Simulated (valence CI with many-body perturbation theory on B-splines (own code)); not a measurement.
The numbers below are computed, except where a source is named.
## Mc: magnetic and hyperfine properties of the levels

Method: valence CI with perturbative core correlation (CI+MBPT): five valence electrons over a frozen Dirac-Fock core [Rn] 5f14 6d10, a basis of 9 s, 9 p, 8 d, 6 f, 3 g, 1 h functions for each j, with the one-electron correlation potential Σ1 (screened to all orders), the two-electron term Σ2, the three-electron term Σ3, Breit, model QED; selected single and double excitations, second order for the rest, scaled by the run's own slope (own B-spline code, finite nucleus).

Mean errors against measured p-block spectra of neutral and singly charged atoms are about 60 cm⁻¹ for light ones, 150 cm⁻¹ for heavy ones and 200 to 350 for 6p and 7p shells, the worst levels three or four times that.

A/g_I is the dipole constant over the nuclear g factor μ/I (μ in nuclear magnetons, uniformly magnetised nucleus), B/Q the quadrupole constant per barn. Both hold the static response of the core; the bare values leave it out. Large factors of s and p1/2 electrons are usually good to 5 to 10 %; those of open d and f shells near neutrality can be off by tens of per cent, and small factors of p3/2, d and f electrons come from cancelling terms and can be off by a factor of two or in sign, in half-filled shells by more. B is blank for J = 1/2, where it vanishes, and for nearly pure S terms. Energies count from the lowest level.

Levels are named by their leading jj configuration (3d3/2^4 stands for four electrons in 3d with j = 3/2), which in mixed levels can hold well under half, so a name can repeat and another be missing.

```csv
Level,E (eV),g,A/g_I (MHz),A/g_I bare,B/Q (MHz/b),B/Q bare
(7s^2 7p1/2^2 7p3/2) J=3/2,0.0000,1.383,-2310,-2130,1670,1230
(7s^2 7p1/2^2 8s) J=1/2,2.082,2.030,17200,16000,,
(7s^2 7p1/2^2 8p1/2) J=1/2,3.105,0.666,4040,3750,,
(7s^2 7p1/2^2 8p3/2) J=3/2,3.553,1.339,-188,-171,177,129
(7s^2 7p1/2^2 7d3/2) J=3/2,3.672,0.798,-111,-102,-87.1,-107
(7s^2 7p1/2^2 7d5/2) J=5/2,3.730,1.201,-28.4,-24.1,-174,-183
(7s^2 7p1/2^2 9s) J=1/2,3.845,2.007,5210,4830,,
(7s^2 7p1/2^2 9p1/2) J=1/2,4.174,0.666,1420,1320,,
(7s^2 7p1/2^2 9p3/2) J=3/2,4.335,1.339,-285,-261,71.2,53.2
(7s^2 7p1/2^2 8d3/2) J=3/2,4.404,0.799,-42.3,-39.0,-23.7,-34.0
(7s^2 7p1/2^2 8d5/2) J=5/2,4.431,1.201,-15.6,-13.2,-62.8,-69.1
(6f5/2 7s^2 7p1/2^2) J=5/2,4.447,0.857,5.83,5.40,-29.8,-31.1
(6f7/2 7s^2 7p1/2^2) J=7/2,4.448,1.143,-0.159,-0.187,-34.9,-36.3
(7s^2 7p1/2^2 10s) J=1/2,4.473,2.004,2230,2060,,
(7s^2 7p1/2^2 10p1/2) J=1/2,4.622,0.666,639,594,,
```

Cost: the run behind this took 4.5 min (wall time) on one thread of Intel Xeon at 2.3 GHz. The host was shared with other jobs, which can slow a run.
